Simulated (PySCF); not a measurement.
**Spinor energies of Fm⁷³⁺ (fermium, charge +73)**

Start: [Ar] 3d9; 3d3/2 filled at m_j = -3/2, -1/2, +1/2, +3/2; 3d5/2 filled at m_j = -3/2, -1/2, +1/2, +3/2, +5/2. Calculated with PySCF 2.14 in an uncontracted even-tempered set (15 s from 28 bohr⁻², ratio 2.8; 13 p from 36 bohr⁻², ratio 2.8; 8 d from 36 bohr⁻², ratio 2.8; 3 f from 130 bohr⁻², ratio 3): generalised Hartree-Fock with the X2C-1e Hamiltonian and a Gaussian nucleus; one run each with spin-orbit coupling (SO) switched off, then screened by Boettger's factors.

```
spinor shell  electrons  ε, spin-free (eV)  ε, screened SO (eV)  weight of nominal j (screened SO)  rms radius, screened SO (bohr)
       1s1/2          2          -148222.2            -148090.9                              1.000                          0.0133
       2s1/2          2           -32975.3             -32934.2                              1.000                          0.0541
       2p1/2          2           -27617.2             -32037.9                              1.000                          0.0449
       2p3/2          4           -27617.2             -26156.0                              1.000                          0.0555
       3s1/2          2           -12116.6             -12104.9                              1.000                           0.136
       3p1/2          2           -10609.3             -11718.9                              1.000                           0.128
       3d3/2          4            -9511.1              -9684.2                              1.000                           0.126
       3d5/2          5            -9511.1              -9392.5                              1.000                           0.131
```

Q: Where does 3p3/2 lie, and what is the 3p spin-orbit splitting (screened SO)?

A: At -10229.1 eV, 1489.8 eV above 3p1/2.

```csv
quantity,spin-free,screened SO
E (hartree),-29334.88666,-29485.60690
M_J,5/2,5/2
⟨J²⟩,8.750,8.750
⟨L²⟩,6.000,6.255
⟨S²⟩,0.750,1.005
```

Each row is a mean over spinors that exchange with the open shell spreads, by up to 38.191 eV (3p3/2).

Breit and QED terms are absent; they matter most for the inner s and p1/2 levels.

Densities and radii are taken from the X2C orbitals without a picture-change correction, which distorts them close to the nucleus.

Without spin-orbit coupling the j labels of p, d and f shells carry no meaning; the spin-free column gives the mean over the occupied spinors of each nl shell.

Timing: two timed runs behind this took 7.7 s of wall time each, on one thread of Arm Neoverse N1. The hosts were shared, so the times are rough. Work shared with other runs, such as the integrals, isn't counted.
